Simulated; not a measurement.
`[CH3][GeH2]/[N]=C\O` → `C=C(N)[O][GeH3]`  (isomerisation)

Computed with an electronic-structure code on PBE0-D4/def2-TZVP structures; ΔE is electronic, products minus reactants. CBS: MP2 limit from def2 TZ/QZ plus the TZ coupled-cluster correction, frozen cores. DFT in def2-TZVPP. B3LYP here is the variant with VWN-RPA as its local correlation; programs differ in this. For Ge outer-core shells are correlated without core-valence functions, which leaves a few kJ/mol of doubt a bond. Scalar relativity is left out up to krypton. Each species was taken in one conformer, which may not be the lowest.

(1) Is it downhill or uphill in electronic energy at CCSD(T)/CBS, and by how much? (An estimate is asked.)

(2) What do these levels give: PBE0-D4, B3LYP-D4, ωB97X-V, ωB97M-V, B2PLYP, PBE0, MP2/def2-TZVPP, SCS-MP2/def2-TZVPP, CCSD/def2-TZVPP, MP2/def2-QZVPP, HF/CBS(def2), MP2/CBS(def2)? (An estimate is asked.)

Largest T1 diagnostic among the species: 0.013.

Results:

(1) Computed: Uphill: ΔE = +9.0 kcal/mol.

(2) The calculation gave: PBE0-D4 8.2, B3LYP-D4 7.3, ωB97X-V 7.9, ωB97M-V 7.5, B2PLYP 8.8, PBE0 8.5, MP2/def2-TZVPP 10.2, SCS-MP2/def2-TZVPP 9.5, CCSD/def2-TZVPP 8.8, MP2/def2-QZVPP 9.9, HF/CBS(def2) 5.7, MP2/CBS(def2) 9.8 kcal/mol.

In def2-TZVPP, CCSD(T) changes the Hartree–Fock value by +3.4 kcal/mol (the triples alone add +0.6 kcal/mol) and MP2 changes it by +4.2 kcal/mol. From PBE to PBE0 (25 % exact exchange), in def2-TZVPP and without D4, ΔE moves by −1.0 kcal/mol.

Wall-clock times of runs on species here (12 atoms): PBE0-D4/def2-TZVPP single point (2 runs), 3.9 to 4.2 s each; wB97X-V/def2-TZVPP single point (2 runs), 9.5 to 11 s each; MP2/def2-QZVPP single point (2 runs), 39 to 45 s each; CCSD(T)/def2-TZVPP single point (2 runs), 6.6 to 7.1 min each. They ran on 4 threads of Arm Neoverse V1. The hosts were shared, and the program was a development build.
